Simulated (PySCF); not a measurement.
PySCF input file for B₂H₄O, SMILES O(B)B, HF/def2-TZVPD. Geometry optimised at B3LYP-D3(BJ)/def2-TZVP.

```python
import numpy as np
from pyscf import gto, scf, dft, lo
from pyscf.data import radii
from pyscf.prop.polarizability import rks as pol

mol = gto.M(
    atom='''
    O     0.00000000    0.00000000   -0.00000000
    B     0.00000000    0.00000000   -1.33421582
    H    -0.74119677    0.74119676   -1.90427270
    H     0.74119676   -0.74119677   -1.90427270
    B    -0.00000000   -0.00000000    1.33421582
    H    -0.74119676   -0.74119676    1.90427271
    H     0.74119677    0.74119677    1.90427270
    ''',
    basis='def2-TZVPD',
    charge=0,
    spin=0,
    symmetry=True,
    max_memory=1600,
    verbose=4,
)
mf = scf.RHF(mol).density_fit(auxbasis='def2-universal-jkfit')
mf.conv_tol = 1e-10
mf.max_cycle = 100
mf.kernel()
mf.analyze()

# [left out here: the lines that compute and print the populations, bond orders and multipoles]
```

Program output:

```
PySCF version 2.14.0

[INPUT] verbose = 4
[INPUT] num. atoms = 7
[INPUT] num. electrons = 22
[INPUT] charge = 0
[INPUT] spin (= nelec alpha-beta = 2S) = 0
[INPUT] symmetry True subgroup None
[INPUT] Mole.unit = angstrom
[INPUT] Symbol           X                Y                Z      unit          X                Y                Z       unit  Magmom
[INPUT]  1 O      0.000000000000   0.000000000000   0.000000000000 AA    0.000000000000   0.000000000000   0.000000000000 Bohr   0.0
[INPUT]  2 B      0.000000000000   0.000000000000  -1.334215820000 AA    0.000000000000   0.000000000000  -2.521302490862 Bohr   0.0
[INPUT]  3 H     -0.741196770000   0.741196760000  -1.904272700000 AA   -1.400658899712   1.400658880815  -3.598553869486 Bohr   0.0
[INPUT]  4 H      0.741196760000  -0.741196770000  -1.904272700000 AA    1.400658880815  -1.400658899712  -3.598553869486 Bohr   0.0
[INPUT]  5 B      0.000000000000   0.000000000000   1.334215820000 AA    0.000000000000   0.000000000000   2.521302490862 Bohr   0.0
[INPUT]  6 H     -0.741196760000  -0.741196760000   1.904272710000 AA   -1.400658880815  -1.400658880815   3.598553888383 Bohr   0.0
[INPUT]  7 H      0.741196770000   0.741196770000   1.904272700000 AA    1.400658899712   1.400658899712   3.598553869486 Bohr   0.0

nuclear repulsion = 57.4795546794712
point group symmetry = D2d, use subgroup D2
symmetry origin: [0.00000000e+00 0.00000000e+00 8.58966433e-10]
symmetry axis x: [ 1.00000000e+00  5.20973703e-18 -1.01875329e-09]
symmetry axis y: [-6.24759543e-18  1.00000000e+00 -1.01875341e-09]
symmetry axis z: [1.01875329e-09 1.01875341e-09 1.00000000e+00]
num. orbitals of irrep A = 43
num. orbitals of irrep B1 = 39
num. orbitals of irrep B2 = 34
num. orbitals of irrep B3 = 34
number of shells = 60
number of NR pGTOs = 203
number of NR cGTOs = 150
basis = def2-TZVPD
ecp = {}


[settings echo left out]
init E= -126.861748733781
HOMO (B3) = -0.339854706274565  LUMO (B3) = 0.0184297868225972  gap/eV = 9.74942
cycle= 1 E= -126.611023445774  delta_E= 0.251  |g|= 0.481  |ddm|=    2
HOMO (B3) = -0.436528556942922  LUMO (A) = 0.0479248879502592  gap/eV = 13.18265
cycle= 2 E= -126.657126301148  delta_E= -0.0461  |g|= 0.277  |ddm|= 0.499
HOMO (B3) = -0.460184005879018  LUMO (A) = 0.0478291802082467  gap/eV = 13.82374
cycle= 3 E= -126.670128636066  delta_E= -0.013  |g|= 0.0548  |ddm|= 0.271
HOMO (B2) = -0.451896139772386  LUMO (A) = 0.0483633896504152  gap/eV = 13.61276
cycle= 4 E= -126.671031242073  delta_E= -0.000903  |g|= 0.00508  |ddm|= 0.106
HOMO (B2) = -0.453682455462674  LUMO (A) = 0.0482943768459769  gap/eV = 13.65949
cycle= 5 E= -126.671045706729  delta_E= -1.45e-05  |g|= 0.000981  |ddm|= 0.0187
HOMO (B3) = -0.453653974268466  LUMO (A) = 0.0483071015322309  gap/eV = 13.65906
cycle= 6 E= -126.67104627181  delta_E= -5.65e-07  |g|= 0.000191  |ddm|= 0.00313
HOMO (B3) = -0.453662662370935  LUMO (A) = 0.0483077984700984  gap/eV = 13.65931
cycle= 7 E= -126.671046288748  delta_E= -1.69e-08  |g|= 3.72e-05  |ddm|= 0.000657
HOMO (B2) = -0.453660823964863  LUMO (A) = 0.0483081553630242  gap/eV = 13.65927
cycle= 8 E= -126.671046289723  delta_E= -9.75e-10  |g|= 9.49e-06  |ddm|= 0.000163
HOMO (B3) = -0.453661603265379  LUMO (A) = 0.0483081250607995  gap/eV = 13.65929
cycle= 9 E= -126.671046289771  delta_E= -4.74e-11  |g|= 1e-06  |ddm|= 2.65e-05
HOMO (B2) = -0.453661565088664  LUMO (A) = 0.0483081308925648  gap/eV = 13.65929
Extra cycle  E= -126.671046289772  delta_E= -1.51e-12  |g|= 3.84e-07  |ddm|= 6.57e-06
converged SCF energy = -126.671046289772
**** SCF Summaries ****
Total Energy =                        -126.671046289772335
Nuclear Repulsion Energy =              57.479554679471185
One-electron Energy =                 -285.324215735200653
Two-electron Energy =                  101.173614765957126
Two-electron Coulomb Energy =          118.710560619170209
DFT Exchange-Correlation Energy =      -17.536945853213084
HOMO-LUMO gap [eV] =                    13.659291167687252
Wave-function symmetry = A
occupancy for each irrep:      A   B1   B2   B3
                               4    3    2    2
**** MO energy ****
MO #1 (A #1), energy= -20.5868360878203 occ= 2
MO #2 (B1 #1), energy= -7.63802338696266 occ= 2
MO #3 (A #2), energy= -7.63797646637298 occ= 2
MO #4 (A #3), energy= -1.39137826672548 occ= 2
MO #5 (B1 #2), energy= -0.852630028300279 occ= 2
MO #6 (A #4), energy= -0.634833777743523 occ= 2
MO #7 (B2 #1), energy= -0.621846696462132 occ= 2
MO #8 (B3 #1), energy= -0.621846696462133 occ= 2
MO #9 (B1 #3), energy= -0.595797924468854 occ= 2
MO #10 (B2 #2), energy= -0.453661565088664 occ= 2
MO #11 (B3 #2), energy= -0.453661565088664 occ= 2
MO #12 (A #5), energy= 0.0483081308925648 occ= 0
MO #13 (B1 #4), energy= 0.0595925388604908 occ= 0
MO #14 (B2 #3), energy= 0.0694717682207057 occ= 0
MO #15 (B3 #3), energy= 0.0694717682206333 occ= 0
MO #16 (A #6), energy= 0.120571578179771 occ= 0
MO #17 (B2 #4), energy= 0.133563320109821 occ= 0
[...]
MO #130 (A #37), energy= 3.80710516034912 occ= 0
MO #131 (B2 #31), energy= 3.89140833168916 occ= 0
MO #132 (B3 #31), energy= 3.89140833168923 occ= 0
MO #133 (B1 #34), energy= 3.9214749639722 occ= 0
MO #134 (B1 #35), energy= 4.15927551469486 occ= 0
MO #135 (A #38), energy= 4.53515755916987 occ= 0
MO #136 (B2 #32), energy= 5.58783001880116 occ= 0
MO #137 (B3 #32), energy= 5.58783001880115 occ= 0
MO #138 (B1 #36), energy= 5.89255986649462 occ= 0
MO #139 (A #39), energy= 6.03842976605125 occ= 0
MO #140 (B2 #33), energy= 6.56890930060964 occ= 0
MO #141 (B3 #33), energy= 6.56890930060963 occ= 0
MO #142 (B1 #37), energy= 6.7408643329121 occ= 0
MO #143 (A #40), energy= 6.9533203931839 occ= 0
MO #144 (B1 #38), energy= 7.02855617555325 occ= 0
MO #145 (B2 #34), energy= 7.61466566817401 occ= 0
MO #146 (B3 #34), energy= 7.61466566817419 occ= 0
MO #147 (A #41), energy= 7.89122146496474 occ= 0
MO #148 (A #42), energy= 15.9649626779701 occ= 0
MO #149 (B1 #39), energy= 15.9847571810479 occ= 0
MO #150 (A #43), energy= 45.960156939326 occ= 0
 ** Mulliken pop on meta-lowdin orthogonal AOs  **
 ** Mulliken pop  **
pop of  0 O 1s            1.99999
pop of  0 O 2s            1.42944
pop of  0 O 3s            0.00063
pop of  0 O 4s            0.00099
pop of  0 O 5s            0.00036
pop of  0 O 6s            0.00049
pop of  0 O 2px           1.73849
pop of  0 O 2py           1.73849
pop of  0 O 2pz           1.48291
pop of  0 O 3px           0.00435
pop of  0 O 3py           0.00435
pop of  0 O 3pz           0.00078
pop of  0 O 4px           0.00303
pop of  0 O 4py           0.00303
pop of  0 O 4pz           0.00072
pop of  0 O 5px           0.00016
pop of  0 O 5py           0.00016
pop of  0 O 5pz           0.00360
pop of  0 O 3dxy          0.00005
pop of  0 O 3dyz          0.00022
pop of  0 O 3dz^2         0.00423
pop of  0 O 3dxz          0.00022
pop of  0 O 3dx2-y2       0.00000
pop of  0 O 4dxy          0.00004
pop of  0 O 4dyz          0.00036
pop of  0 O 4dz^2         0.00050
pop of  0 O 4dxz          0.00036
pop of  0 O 4dx2-y2       0.00000
pop of  0 O 5dxy          0.00003
pop of  0 O 5dyz          0.00026
pop of  0 O 5dz^2         0.00014
pop of  0 O 5dxz          0.00026
pop of  0 O 5dx2-y2       0.00000
pop of  0 O 4f-3          0.00000
pop of  0 O 4f-2          0.00001
pop of  0 O 4f-1          0.00051
pop of  0 O 4f+0          0.00148
pop of  0 O 4f+1          0.00051
pop of  0 O 4f+2          0.00000
pop of  0 O 4f+3          0.00000
pop of  1 B 1s            1.99993
pop of  1 B 2s            0.83052
pop of  1 B 3s            0.00385
pop of  1 B 4s            0.00041
pop of  1 B 5s            0.00059
pop of  1 B 6s            0.00020
pop of  1 B 2px           0.59481
pop of  1 B 2py           0.59481
pop of  1 B 2pz           0.66206
pop of  1 B 3px           0.00484
pop of  1 B 3py           0.00484
pop of  1 B 3pz           0.00673
pop of  1 B 4px           0.00015
pop of  1 B 4py           0.00015
pop of  1 B 4pz           0.00298
pop of  1 B 3dxy          0.00220
pop of  1 B 3dyz          0.00442
pop of  1 B 3dz^2         0.00320
pop of  1 B 3dxz          0.00442
pop of  1 B 3dx2-y2       0.00000
pop of  1 B 4dxy          0.00034
pop of  1 B 4dyz          0.00040
pop of  1 B 4dz^2         0.00018
pop of  1 B 4dxz          0.00040
pop of  1 B 4dx2-y2       0.00000
pop of  1 B 5dxy          0.00008
pop of  1 B 5dyz          0.00056
pop of  1 B 5dz^2         0.00035
pop of  1 B 5dxz          0.00056
pop of  1 B 5dx2-y2       0.00000
pop of  1 B 4f-3          0.00009
pop of  1 B 4f-2          0.00027
pop of  1 B 4f-1          0.00016
pop of  1 B 4f+0          0.00044
pop of  1 B 4f+1          0.00016
pop of  1 B 4f+2          0.00000
pop of  1 B 4f+3          0.00009
pop of  2 H 1s            1.02205
pop of  2 H 2s            0.00420
pop of  2 H 3s            0.00063
pop of  2 H 2px           0.00093
pop of  2 H 2py           0.00093
pop of  2 H 2pz           0.00135
pop of  2 H 3px           0.00049
pop of  2 H 3py           0.00049
pop of  2 H 3pz           0.00105
pop of  3 H 1s            1.02205
pop of  3 H 2s            0.00420
pop of  3 H 3s            0.00063
pop of  3 H 2px           0.00093
pop of  3 H 2py           0.00093
pop of  3 H 2pz           0.00135
pop of  3 H 3px           0.00049
pop of  3 H 3py           0.00049
pop of  3 H 3pz           0.00105
pop of  4 B 1s            1.99993
pop of  4 B 2s            0.83052
pop of  4 B 3s            0.00385
pop of  4 B 4s            0.00041
pop of  4 B 5s            0.00059
pop of  4 B 6s            0.00020
pop of  4 B 2px           0.59481
pop of  4 B 2py           0.59481
pop of  4 B 2pz           0.66206
pop of  4 B 3px           0.00484
pop of  4 B 3py           0.00484
pop of  4 B 3pz           0.00673
pop of  4 B 4px           0.00015
pop of  4 B 4py           0.00015
pop of  4 B 4pz           0.00298
pop of  4 B 3dxy          0.00220
pop of  4 B 3dyz          0.00442
pop of  4 B 3dz^2         0.00320
pop of  4 B 3dxz          0.00442
pop of  4 B 3dx2-y2      -0.00000
pop of  4 B 4dxy          0.00034
pop of  4 B 4dyz          0.00040
pop of  4 B 4dz^2         0.00018
pop of  4 B 4dxz          0.00040
pop of  4 B 4dx2-y2      -0.00000
pop of  4 B 5dxy          0.00008
pop of  4 B 5dyz          0.00056
pop of  4 B 5dz^2         0.00035
pop of  4 B 5dxz          0.00056
pop of  4 B 5dx2-y2      -0.00000
pop of  4 B 4f-3          0.00009
pop of  4 B 4f-2          0.00027
pop of  4 B 4f-1          0.00016
pop of  4 B 4f+0          0.00044
pop of  4 B 4f+1          0.00016
pop of  4 B 4f+2          0.00000
pop of  4 B 4f+3          0.00009
pop of  5 H 1s            1.02205
pop of  5 H 2s            0.00420
pop of  5 H 3s            0.00063
pop of  5 H 2px           0.00093
pop of  5 H 2py           0.00093
pop of  5 H 2pz           0.00135
pop of  5 H 3px           0.00049
pop of  5 H 3py           0.00049
pop of  5 H 3pz           0.00105
pop of  6 H 1s            1.02205
pop of  6 H 2s            0.00420
pop of  6 H 3s            0.00063
pop of  6 H 2px           0.00093
pop of  6 H 2py           0.00093
pop of  6 H 2pz           0.00135
pop of  6 H 3px           0.00049
pop of  6 H 3py           0.00049
pop of  6 H 3pz           0.00105
 [note: PySCF takes these on meta-Lowdin orbitals]
 ** Mulliken atomic charges  **
charge of    0O =     -0.42117
charge of    1B =      0.27482
charge of    2H =     -0.03212
charge of    3H =     -0.03212
charge of    4B =      0.27482
charge of    5H =     -0.03212
charge of    6H =     -0.03212
Dipole moment(X, Y, Z, Debye):  0.00000,  0.00000,  0.00000
Mulliken charges [-0.2302  0.1092  0.003   0.003   0.1092  0.003   0.003 ] spin [0. 0. 0. 0. 0. 0. 0.]
lowdin charges [ 0.01   -0.0858  0.0404  0.0404 -0.0858  0.0404  0.0404] spin [0. 0. 0. 0. 0. 0. 0.]
meta_lowdin charges [-0.4212  0.2748 -0.0321 -0.0321  0.2748 -0.0321 -0.0321] spin [0. 0. 0. 0. 0. 0. 0.]
IAO charges [-0.4585  0.3084 -0.0396 -0.0396  0.3084 -0.0396 -0.0396] spin [0. 0. 0. 0. 0. 0. 0.]
bond order O1-B2: Mayer 1.619, Wiberg (Lowdin) 1.994
bond order O1-H3: Mayer 0.062, Wiberg (Lowdin) 0.224
bond order B2-H3: Mayer 0.927, Wiberg (Lowdin) 0.827
bond order O1-H4: Mayer 0.062, Wiberg (Lowdin) 0.224
bond order B2-H4: Mayer 0.927, Wiberg (Lowdin) 0.827
bond order H3-H4: Mayer -0.015, Wiberg (Lowdin) 0.129
bond order O1-B5: Mayer 1.619, Wiberg (Lowdin) 1.994
bond order B2-B5: Mayer 0.031, Wiberg (Lowdin) 0.376
bond order O1-H6: Mayer 0.062, Wiberg (Lowdin) 0.224
bond order B5-H6: Mayer 0.927, Wiberg (Lowdin) 0.827
bond order O1-H7: Mayer 0.062, Wiberg (Lowdin) 0.224
bond order B5-H7: Mayer 0.927, Wiberg (Lowdin) 0.827
bond order H6-H7: Mayer -0.015, Wiberg (Lowdin) 0.129
dipole / D [0. 0. 0.] traceless quadrupole (Buckingham) / D A [[ 0.7796  0.      0.    ]
 [ 0.      0.7796  0.    ]
 [ 0.      0.     -1.5591]]
ESP charges [-0.1984  0.3164 -0.1086 -0.1086  0.3164 -0.1086 -0.1086]
Isotropic polarizability 31.9708003928
Polarizability anisotropy 13.0453852547
```

The run converged.
